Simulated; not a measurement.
```yaml
crystal:
  periodic: [false, false, false]
  atoms:
    - {symbol: C, position_ang: [0.516256, 0.279261, 1.657472]}
    - {symbol: C, position_ang: [-0.144679, -0.283276, 0.649660]}
    - {symbol: F, position_ang: [-0.581339, -1.298642, 0.906304]}
    - {symbol: B, position_ang: [-0.057667, -0.045987, -0.867379]}
    - {symbol: S, position_ang: [-1.049921, -0.879880, -2.008356]}
    - {symbol: H, position_ang: [1.112845, 1.453613, 1.521859]}
    - {symbol: H, position_ang: [0.773385, -0.064510, 2.615678]}
    - {symbol: H, position_ang: [0.520377, 1.346554, -1.170427]}
    - {symbol: H, position_ang: [-0.882294, 0.016380, -3.109912]}
basis:
  gaussian: {orbitals: ANO-RCC-VTZP, final_grid: {core_spheres: 1, valence_spheres: 1, degree: 5}}
hamiltonian: {xc: {name: PBE}}
scf: {lower_state_search: off}
output: {forces: true}
```

```sh
$ dft run in.yaml --threads 2 --pin off --events-out ev --progress --plain --max-ram 4352MiB
```

Output, abridged:

```
Functional definition: PBE
1471 factors; their error is unknown
mean field evaluation 1: about -16378.9379 eV, gradient 6.3e1 eV
mean field evaluation 2: about -16313.1085 eV, gradient 1.3e2 eV
mean field evaluation 4: about -16388.0287 eV, gradient 1.9e1 eV
mean field evaluation 8: about -16388.9741 eV, gradient 4.0e-1 eV
mean field evaluation 16: about -16379.5469 eV, gradient 6.6e-1 eV
mean field evaluation 32: about -16379.5495 eV, gradient 1.4e-5 eV
mean field -16379.54945740 eV, -601.9373401022 hartree, gradient 6.8e-6 eV, S^2 0.000000; 0 other end points of the search recorded, 0 dependent functions left out
reference -16379.54955387 eV, -601.9373436472 hartree; 23, 23 occupied and 187, 187 virtual orbitals, 1471 factors
Total energy: -16379.54955387 eV, -601.9373436472 hartree
Relativity: scalar
Atom 0 at     0.516256     0.279261     1.657472 Å, force   -10.185458    -8.757217   -13.091997 eV/Å
Atom 1 at    -0.144679    -0.283276     0.649660 Å, force     9.970510     0.670910     6.786070 eV/Å
Atom 2 at    -0.581339    -1.298642     0.906304 Å, force     3.946466    11.331830    -1.053208 eV/Å
Atom 3 at    -0.057667    -0.045987    -0.867379 Å, force    -9.166237    -7.996033     6.898267 eV/Å
Atom 4 at    -1.049921    -0.879880    -2.008356 Å, force     9.984815     9.690129     6.072899 eV/Å
Atom 5 at     1.112845     1.453613     1.521859 Å, force    -2.711466    -3.697564    -2.222890 eV/Å
Atom 6 at     0.773385    -0.064510     2.615678 Å, force    -1.103650     1.177912    -6.110718 eV/Å
Atom 7 at     0.520377     1.346554    -1.170427 Å, force    -0.000249    -0.750864    -0.110742 eV/Å
Atom 8 at    -0.882294     0.016380    -3.109912 Å, force    -0.734732    -1.669103     2.832319 eV/Å
Dipole moment:    -0.148184    -0.185442    -0.160586 e Å
Checks for a lower state left out: stability, starts, cluster_reference, orbital_swaps, neighbouring_geometries, increment
```

(1) What is wrong with this run?

Results:

(1) The integration grid is far too coarse. Self-consistency was reached. The result belongs to that input, not to the molecule as meant.
